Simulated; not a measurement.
CH$_{6}$FNSi (`CN[SiH2]F`), relaxed with RKS PBE0-D4/def2-TZVP in the Gaussian-basis code of the program from a GFN2-xTB geometry. The force threshold is 0.005 eV/Å; the program also tests the step.

Charge 0, multiplicity 1.

Start:

```xyz
10

C     0.166    1.392   -0.259
N    -0.121    0.017   -0.582
Si   -0.020   -1.285    0.520
F    -0.372   -2.563   -0.392
H     0.545    1.915   -1.139
H     0.929    1.420    0.517
H    -0.715    1.929    0.110
H    -0.771   -0.067   -1.350
H     1.357   -1.418    0.970
H    -0.998   -1.340    1.605
```

Q: How much energy does the relaxation release, and in how many steps? (An estimate is asked.)

A: Computed: 0.21 eV, in 17 steps, 1 of them rejected.

Q: Which bonds change most? (Estimate.)

A: The calculation gave: Si3–H9 from 1.455 to 1.481 Å; Si3–H10 from 1.461 to 1.480 Å; N2–Si3 from 1.709 to 1.693 Å; C1–N2 from 1.442 to 1.448 Å.

Q: Give the relaxed structure. (An estimate is asked.)

A: Computed: 
```xyz
10

C     0.301    1.317   -0.397
N    -0.579    0.201   -0.120
Si   -0.099   -1.300    0.499
F     0.619   -2.267   -0.563
H     0.579    1.388   -1.455
H     1.223    1.206    0.178
H    -0.157    2.265   -0.098
H    -1.485    0.277   -0.554
H     0.911   -1.071    1.557
H    -1.313   -2.016    0.952
```

Wall-clock time of a run on this molecule (10 atoms): PBE0-D4/def2-TZVP relaxation, 51 s. It ran on 2 threads of AMD EPYC 7R13. The host was shared, so the time is rough. The program was a development build.
